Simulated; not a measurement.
The numbers below are computed, except where a source is named.
Kinetic energies: the exact non-interacting value of the Kohn-Sham orbitals and orbital-free approximations, as 100 (|E| - |E exact|)/|E exact|, negative where the magnitude is too small. Species: K4+ [Ne] 3s2 3p3; Rf3+ [Rn] 5f14 7s1; Pb3+ [Xe] 4f14 5d10 6s1; Am+ [Rn] 5f7 7s1. Level of theory: non-relativistic Kohn-Sham, LDA (Slater exchange, Perdew-Wang correlation), spin-polarised, spherical densities, point nucleus (a radial shooting solver on a logarithmic mesh with Libxc functionals). Every spin shell is full or empty, so the densities are truly spherical. Functionals are evaluated on that one density, not self-consistently.

| functional | K4+ | Rf3+ | Pb3+ | Am+ |
|---|---|---|---|---|
| exact (hartree) | 592.051 | 34320.1 | 19510.9 | 27682.3 |
| Thomas-Fermi | -7.05 | -4.23 | -4.58 | -4.35 |
| von Weizsacker | -41.82 | -67.62 | -64.91 | -66.61 |
| TF + vW/9 | -0.59 | -0.63 | -0.68 | -0.64 |
| TF + vW/5 | +4.58 | +2.25 | +2.44 | +2.32 |
| APBEK | +0.24 | +0.05 | +0.05 | +0.06 |
| revAPBEK | +0.57 | +0.17 | +0.18 | +0.18 |
| Perdew 92 | -0.58 | -0.62 | -0.67 | -0.64 |
| Thakkar | -0.14 | -0.84 | -0.79 | -0.81 |
| Pearson | -1.46 | -0.76 | -0.83 | -0.78 |
| LKT | +28.98 | +14.42 | +15.75 | +14.92 |
| PG1 | +23.38 | +11.21 | +12.28 | +11.61 |
| DePristo-Kress | +0.04 | -0.20 | -0.20 | -0.19 |
| Ernzerhof | -0.01 | -0.45 | -0.47 | -0.45 |

Timing: 4 timed runs behind this needed 0.08 to 0.25 s of wall time each, on one thread (processor not recorded).
